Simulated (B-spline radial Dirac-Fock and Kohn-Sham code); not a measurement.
# How the binding energies of Bk³¹⁺ add up

System: Bk³¹⁺ in the configuration [Kr] 4d10 4f14 5s2 5p4; nuclear rms radius 5.8153 fm (A = 247).

The run's input, task.json:

```json
{"items": [{
  "Z": 97,
  "q": 31,
  "cfg": [[1, 0, 2], [2, 0, 2], [2, 1, 6], [3, 0, 2], [3, 1, 6], [3, 2, 10], [4, 0, 2], [4, 1, 6], [4, 2, 10], [4, 3, 14], [5, 0, 2], [5, 1, 4]],
  "A": 247,
  "rrms": 5.8153,
  "do": ["binding"]
}]}
```

Launch: `python xray_run.py task.json out`

Calculated with a B-spline atomic structure program, using ΔSCF Dirac-Fock with Breit, self-energy and vacuum polarisation, finite nucleus, configuration average. Correlation and solid-state effects are left out. Energies are counted from the vacuum level. Subshells whose hole state is unreliable or did not converge are left out.

All terms are in eV, carry their sign (relaxation lowers the binding energy) and add up to the binding energy; ⟨r⟩ is the mean radius of the orbital in the initial state.

```
  subshell  −ε (Koopmans)  relaxation    Breit      QED  binding energy  ⟨r⟩ (bohr)
    K (1s)       133481.2      -93.33  -578.73  -309.90        132499.2       0.013
   L1 (2s)        26386.0      -49.84   -74.17   -53.15         26208.9       0.052
L2 (2p1/2)        25498.9      -55.95  -122.55    -5.60         25314.8       0.042
L3 (2p3/2)        20495.3      -48.93   -62.66    -7.28         20376.4       0.053
   M1 (3s)         7526.9      -22.99   -15.38   -12.52          7476.0       0.135
M2 (3p1/2)         7123.0      -24.62   -25.59    -1.71          7071.1       0.127
M3 (3p3/2)         5939.9      -21.01   -12.37    -2.01          5904.5       0.146
M4 (3d3/2)         5313.9      -24.61   -11.31     0.82          5278.8       0.126
M5 (3d5/2)         5082.8      -23.43    -7.62     0.26          5052.0       0.132
   N1 (4s)         2657.2       -5.94    -4.02    -3.44          2643.8       0.292
N2 (4p1/2)         2469.9       -6.14    -6.60    -0.40          2456.8       0.289
N4 (4d3/2)         1848.8       -5.13    -2.36     0.24          1841.5       0.318
N5 (4d5/2)         1789.1       -4.70    -1.43     0.10          1783.0       0.328
N6 (4f5/2)         1403.2       -5.63    -0.57     0.24          1397.3       0.309
N7 (4f7/2)         1386.9       -5.39    -0.14     0.18          1381.6       0.314
   O1 (5s)         1208.9       -0.68    -1.30    -1.06          1205.9       0.566
 O2,3 (5p)         1060.2       -0.56    -1.27    -0.14          1058.2       0.630
```

For the deepest level, K (1s), the Breit terms make up -0.437 % of the binding energy, QED -0.234 % and orbital relaxation -0.070 %.

Spin-orbit splittings: 2p 4938.3 eV, 3p 1166.6 eV, 3d 226.8 eV, 4d 58.49 eV, 4f 15.69 eV.

Going to the tabulated ground configuration of the next ion removes an electron from O2,3 (5p), computed at 1058.2 eV. NIST lists 1040 ± 50 eV as the ionisation energy of this species (theoretical), -18.24 eV from the computed value, within the stated uncertainty.
